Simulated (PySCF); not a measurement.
Screening by computed properties: pick the candidate that meets the target.

Each SMILES stands for a single optimised conformer of the isolated species, non-relativistic unless stated; the electronic structure was computed with PySCF and density fitting.

Dipoles, sizes and rotational constants follow the conformer. The torsions of the flexible species, by atom-mapped SMILES:
- `[CH2:1]=[CH:2][CH2:3][P@:4]([CH3:5])(=[O:6])[CH2:7][CH2:8][CH3:9]`: C1–C2–C3–P4 -118°, C2–C3–P4–C5 63°, C3–P4–C7–C8 74°, P4–C7–C8–C9 172°
- `[CH3:1][C:2]([CH3:3])([CH3:4])[C@@H:5]1[CH2:6][CH2:7][P@@H:8]1=[O:9]`: C1–C2–C5–C6 -71°

The conformers of `N#C[SiH2]NC(CN)CN` and `C#CC1=C(F)C(=O)CC[C@H]1F` aren't listed.

(1) Wanted: HOMO energy below -7.3 eV (PBE0/pcSseg-1) and HOMO–LUMO gap below 7 eV (PBE0/pcSseg-1), at GFN2-xTB geometries. Which candidate meets both?
A. `CC(C)(C)[C@@H]1CC[P@@H]1=O`
B. `C#Cc1ccpc2ccccc12`
C. `N#C[SiH2]NC(CN)CN`
D. `C1CC(=O)C(=C(C#C)[C@@H]1F)F`
E. `C=CC[P@](C)(=O)CCC`

Results:

(1) D. Computed values:
| species | HOMO energy | HOMO–LUMO gap |
| --- | --- | --- |
| C1CC(=O)C(=C(C#C)[C@@H]1F)F | -7.68 eV | 5.00 eV |
| CC(C)(C)[C@@H]1CC[P@@H]1=O | -7.48 eV | 8.09 eV |
| C=CC[P@](C)(=O)CCC | -7.20 eV | 7.29 eV |
| N#C[SiH2]NC(CN)CN | -6.50 eV | 5.98 eV |
| C#Cc1ccpc2ccccc12 | -6.35 eV | 4.02 eV |

Run times: 5 timed runs behind this (PBE0/pcSseg-1 NMR shielding; inputs of 17 to 24 atoms) needed 55 s to 2.6 min of wall time each (median 76 s), on one thread of various Arm Neoverse processors (where recorded). Some hosts were shared, so the times are rough.
